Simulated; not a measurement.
Values are calculated unless marked as measured or tabulated.
Correlation energies from several functionals, in hartree. Species: Sr [Kr] 5s2; S4+ [Ne] 3s2; Tb4+ [Xe] 4f7; Lr3+ [Rn] 5f14; Ar [Ar]. Code: a radial shooting solver on a logarithmic mesh with Libxc functionals. Model: non-relativistic Kohn-Sham, PBE, spin-polarised, spherical densities, point nucleus. Every spin shell is full or empty, so the densities are truly spherical. Functionals are evaluated on that one density, not self-consistently.

PW92: Sr -3.4411; S4+ -1.0300; Tb4+ -6.2281; Lr3+ -10.980; Ar -1.4238
VWN5: Sr -3.4562; S4+ -1.0349; Tb4+ -6.2547; Lr3+ -11.023; Ar -1.4302
PZ: Sr -3.4395; S4+ -1.0281; Tb4+ -6.2208; Lr3+ -10.994; Ar -1.4218
Wigner: Sr -1.9973; S4+ -0.63348; Tb4+ -3.2331; Lr3+ -5.4642; Ar -0.92992
PBE: Sr -1.8487; S4+ -0.44818; Tb4+ -3.5459; Lr3+ -6.6199; Ar -0.70446
LYP: Sr -1.8350; S4+ -0.52079; Tb4+ -3.2438; Lr3+ -5.6298; Ar -0.75141
P86: Sr -2.1122; S4+ -0.51918; Tb4+ -4.0029; Lr3+ -7.4004; Ar -0.80001
PW91: Sr -2.0057; S4+ -0.50134; Tb4+ -3.8258; Lr3+ -7.0802; Ar -0.76876
OP (B88): Sr -1.7662; S4+ -0.50236; Tb4+ -3.1736; Lr3+ -5.5637; Ar -0.72581
TPSS: Sr -1.8531; S4+ -0.45297; Tb4+ -3.5471; Lr3+ -6.6163; Ar -0.70890
revTPSS: Sr -1.8827; S4+ -0.46432; Tb4+ -3.5800; Lr3+ -6.6601; Ar -0.72611
SCAN: Sr -1.8560; S4+ -0.45514; Tb4+ -3.5685; Lr3+ -6.6777; Ar -0.69195
r2SCAN: Sr -1.8716; S4+ -0.45938; Tb4+ -3.5859; Lr3+ -6.6789; Ar -0.69854
B95: Sr -2.2314; S4+ -0.55442; Tb4+ -4.4081; Lr3+ -8.2989; Ar -0.81605
Tao-Mo: Sr -1.7687; S4+ -0.40892; Tb4+ -3.4516; Lr3+ -6.5038; Ar -0.65019

Cost: 5 timed runs behind this took 0.1 to 0.32 s of wall time each (median 0.17 s), on one thread (processor not recorded).
